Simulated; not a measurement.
Cost and result up the ladder for cis-MoCpMe(P(NMe2)3)(CO)2 (C14H26MoN3O2P) (47 atoms). Charge 0, multiplicity 1. Geometry: r2SCAN-D4/def2-SVP.

```xyz
47

C    -0.558    2.902   -1.664
C    -1.845    3.296   -1.188
C    -2.794    2.319   -1.631
C    -2.079    1.321   -2.362
C    -0.700    1.685   -2.384
C     0.226    2.185    1.214
C    -0.734   -1.091    2.757
C     0.971   -2.582    1.878
C    -1.010   -2.129   -1.686
C     1.323   -2.593   -1.381
C     2.746    0.095    1.294
C     2.468    0.409   -1.091
C    -2.589   -0.206    0.319
C    -2.266    1.867    1.522
Mo   -1.405    1.280   -0.113
N     0.198   -1.370    1.683
N     0.235   -1.673   -1.096
N     1.940   -0.178    0.122
O    -3.325   -1.071    0.596
O    -2.789    2.265    2.483
P     0.249   -0.532    0.200
H     0.375    3.435   -1.487
H    -2.068    4.197   -0.618
H    -3.872    2.349   -1.468
H    -2.518    0.454   -2.857
H     0.098    1.133   -2.879
H     1.168    2.227    0.648
H     0.424    1.662    2.162
H    -0.066    3.218    1.465
H    -1.247   -0.139    2.575
H    -1.500   -1.885    2.856
H    -0.192   -1.015    3.720
H     1.401   -2.598    2.896
H     0.351   -3.494    1.762
H     1.806   -2.636    1.168
H    -0.859   -2.328   -2.763
H    -1.790   -1.367   -1.586
H    -1.382   -3.065   -1.219
H     2.257   -2.246   -0.923
H     1.478   -2.661   -2.475
H     1.109   -3.618   -1.015
H     3.700   -0.466    1.244
H     2.990    1.171    1.390
H     2.213   -0.210    2.204
H     2.446    1.520   -1.074
H     3.520    0.099   -1.234
H     1.896    0.064   -1.963
```

The program on 4 threads of AMD EPYC 7R13 on a shared host and a share (37 GiB) of an NVIDIA H100 80GB HBM3. Times are rough, and most runs start from the orbitals of an earlier one. PBE0-D4/def2-TZVP serves as the yardstick here, not as an exact answer. Differences are given only for rows in sets of like size (and for xTB, whose basis is part of the method), since another set adds its own error. Binding counts from free atoms at the same level (C triplet, Mo septet, N quartet, O triplet, P quartet, H doublet; other spins of the atoms weren't run), without zero-point energy or a counterpoise term.

In the def2 sets Mo takes a core potential; there is no spin–orbit coupling. Correlated methods freeze 24 core orbitals; core or outer-core shells of Mo are correlated, in sets that lack core-valence functions. The rows differ in basis, and correlated rows in double-zeta sets carry the largest basis error. Single mean-field runs in def2-SVP, def2-TZVP are fitted with def2-universal-jkfit. No other spin state of charge 0 was run. Another isomer (singlet) lies 0.15 eV lower at PBE0-D4/def2-TZVP; other spin states weren't run for this one.

Correlated methods converge slowly with the basis, most of all in double-zeta sets.

```json
{"level": "PBE-D4/def2-SVP", "functions": "445", "wall time": "2.6 s", "binding energy per atom (eV)": "4.51", "difference from PBE0-D4/def2-TZVP (eV)": "–", "remarks": "–"}
{"level": "PBE0-D4/def2-SVP", "functions": "445", "wall time": "2.7 s", "binding energy per atom (eV)": "4.40", "difference from PBE0-D4/def2-TZVP (eV)": "–", "remarks": "–"}
{"level": "BHLYP-D4/def2-TZVP", "functions": "822", "wall time": "4.2 s", "binding energy per atom (eV)": "4.16", "difference from PBE0-D4/def2-TZVP (eV)": "-0.19", "remarks": "–"}
{"level": "MP2/def2-SVP", "functions": "445", "wall time": "4.3 s", "binding energy per atom (eV)": "4.22", "difference from PBE0-D4/def2-TZVP (eV)": "–", "remarks": "test for broken spin undecided"}
{"level": "r2SCAN-D4/def2-TZVP", "functions": "822", "wall time": "4.6 s", "binding energy per atom (eV)": "4.33", "difference from PBE0-D4/def2-TZVP (eV)": "-0.03", "remarks": "–"}
{"level": "PBE0-D4/def2-TZVP", "functions": "822", "wall time": "5 s", "binding energy per atom (eV)": "4.36", "difference from PBE0-D4/def2-TZVP (eV)": "0.00", "remarks": "–"}
{"level": "PBE-D4/def2-TZVP (with forces)", "functions": "822", "wall time": "5.5 s", "binding energy per atom (eV)": "4.47", "difference from PBE0-D4/def2-TZVP (eV)": "0.11", "remarks": "–"}
```
